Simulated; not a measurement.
Program: an electronic-structure code.

input.yaml

```yaml
crystal:
  periodic: [false, false, false]
  atoms:
    - { symbol: "N", position_ang: [-0.664657, -0.166838, 2.38217] }
    - { symbol: Si, position_ang: [-0.845429, -0.538766, 0.65195] }
    - { symbol: C, position_ang: [0.120711, 0.585409, -0.515993] }
    - { symbol: O, position_ang: [1.638451, 0.502645, -0.468272] }
    - { symbol: Si, position_ang: [0.994616, 0.038008, -2.015918] }
    - { symbol: H, position_ang: [0.354062, -0.205843, 2.644887] }
    - { symbol: H, position_ang: [-0.921794, 0.838699, 2.55947] }
    - { symbol: H, position_ang: [-2.250595, -0.417166, 0.33109] }
    - { symbol: H, position_ang: [-0.404515, -1.901371, 0.458304] }
    - { symbol: H, position_ang: [-0.231371, 1.635644, -0.504757] }
    - { symbol: H, position_ang: [1.057965, -1.36194, -2.366197] }
    - { symbol: H, position_ang: [1.229757, 0.93622, -3.122834] }
basis:
  gaussian: { orbitals: STO-3G }
hamiltonian:
  xc: b3lyp
  dispersion: d4
neb:
  order_check: false
  images: 9
  f_tol: 0.03
  max_iterations: 8
  final_atoms:
    - { symbol: "N", position_ang: [-0.69725764, 0.3233876, 2.26978923] }
    - { symbol: Si, position_ang: [-0.80237183, -0.40747173, 0.64985032] }
    - { symbol: C, position_ang: [0.22230089, 0.62023074, -0.54126244] }
    - { symbol: O, position_ang: [1.72352163, 0.37742801, -0.55679559] }
    - { symbol: Si, position_ang: [0.97057544, 7.974e-05, -2.07908446] }
    - { symbol: H, position_ang: [0.30140596, 0.31117654, 2.60071484] }
    - { symbol: H, position_ang: [-1.19753195, -0.28262544, 2.97021706] }
    - { symbol: H, position_ang: [-2.19882281, -0.39685593, 0.27067291] }
    - { symbol: H, position_ang: [-0.33953335, -1.78497657, 0.58119098] }
    - { symbol: H, position_ang: [-0.02196805, 1.69875378, -0.5004658] }
    - { symbol: H, position_ang: [0.87093064, -1.3950874, -2.44044531] }
    - { symbol: H, position_ang: [1.24595204, 0.88066166, -3.19048174] }
  initial_path: idpp
  relax_end_points: true
```

Run as:

```bash
$ dft run input.yaml --threads 1 --pin off --max-ram 2048MiB --backend cpu --events-out ev --progress --plain --runs-dir out
```

Problem. What happens when this is run?

Solution. The program refused the input.

```
Error: invalid value for `basis.gaussian`: such a run doesn't read neb.relax_end_points; remove what it names
```

Run time: the B3LYP-D4/STO-3G path search behind this (12 atoms in its input) lasted 0.03 s of wall time on one thread of Arm Neoverse V1. The host was shared, so the time is rough. The program was a development build.
